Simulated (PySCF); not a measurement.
This PySCF input asks for the NMR shieldings of `CCC[Se]C`, C4H10Se; the geometry comes from GFN2-xTB.

```python
import basis_set_exchange as bse
import numpy as np
from pyscf import gto, dft
from pyscf.prop import nmr

atoms = """
C    -2.166270    0.533784    0.264603
C    -0.900286    0.066412   -0.444162
C    -0.077876   -0.837765    0.457313
Se    1.555763   -1.528312   -0.403322
C     2.583528    0.133662   -0.432801
H    -1.917535    1.088453    1.167436
H    -2.784283   -0.316822    0.544643
H    -2.747308    1.182299   -0.386807
H    -0.307977    0.936539   -0.735878
H    -1.166672   -0.477089   -1.353290
H    -0.647513   -1.724640    0.740709
H     0.239313   -0.318571    1.364372
H     2.624839    0.544726    0.573057
H     3.583977   -0.114341   -0.775262
H     2.123886    0.839653   -1.119489
"""
names = dict.fromkeys(["C", "Se", "H"], "pcSseg-1")
basis = {el: gto.basis.parse(bse.get_basis(n, elements=[el], fmt="nwchem")) for el, n in names.items()}
mol = gto.M(atom=atoms, basis=basis, charge=0, verbose=0)
mf = dft.RKS(mol, xc="PBE0")
mf.grids.level = 2
mf.grids.alignment = dft.numint.BLKSIZE   # the property module wants whole blocks of grid points
mf.conv_tol = 1e-9
mf.kernel()

calc = nmr.RKS(mf)   # GIAO
C = mf.mo_coeff
Co = C[:, mf.mo_occ > 0]
resp = mf.gen_response(singlet=True, hermi=2)
def vind(x):   # induced exchange potential for any number of trial vectors
    d = np.einsum("pi,xij,qj->xpq", C, 2 * x.reshape(-1, C.shape[1], Co.shape[1]), Co, optimize=True)
    return np.einsum("xpq,pi,qj->xij", resp(d - d.transpose(0, 2, 1)), C, Co, optimize=True).ravel()
mo1, _ = nmr.rhf.solve_mo1(calc, with_cphf=vind)
sigma = calc.kernel(mo1)
for i, s in enumerate(sigma):   # ppm
    w = np.linalg.eigvalsh((s + s.T) / 2)
    print("%2d %-2s iso %8.1f  s11 %8.1f  s22 %8.1f  s33 %8.1f" % (i, mol.atom_pure_symbol(i), w.mean(), *w))
```

Question: What are the results?

Answer: 
```
 0 C  iso    169.3  s11    157.2  s22    162.4  s33    188.2
 1 C  iso    157.8  s11    135.3  s22    164.5  s33    173.5
 2 C  iso    147.1  s11    129.9  s22    143.2  s33    168.2
 3 Se iso   1640.2  s11   1371.9  s22   1463.5  s33   2085.2
 4 C  iso    172.8  s11    153.8  s22    174.7  s33    190.0
 5 H  iso     30.9  s11     26.5  s22     29.2  s33     36.9
 6 H  iso     30.7  s11     26.5  s22     28.9  s33     36.8
 7 H  iso     30.4  s11     25.6  s22     27.5  s33     38.0
 8 H  iso     30.0  s11     23.9  s22     32.5  s33     33.5
 9 H  iso     30.2  s11     24.6  s22     31.0  s33     34.8
10 H  iso     29.6  s11     23.3  s22     29.3  s33     36.2
11 H  iso     29.4  s11     23.0  s22     29.9  s33     35.1
12 H  iso     29.9  s11     24.4  s22     27.2  s33     38.2
13 H  iso     30.0  s11     24.3  s22     26.6  s33     39.2
14 H  iso     29.3  s11     22.9  s22     27.9  s33     37.1
```

These numbers come from an equivalent density-fitted implementation of the same equations, which agrees with the script to about 0.01 ppm for H and up to a few tenths of a ppm for heavy atoms, so last digits may differ.

Relativistic effects, spin–orbit coupling among them, are left out; they matter for Se and for the light atoms bonded to it.

Size and cost of the density-fitted run: 159 basis functions, 20 s wall time on 1 thread of an Arm Neoverse V2, shared host; peak memory 0.71 GiB.
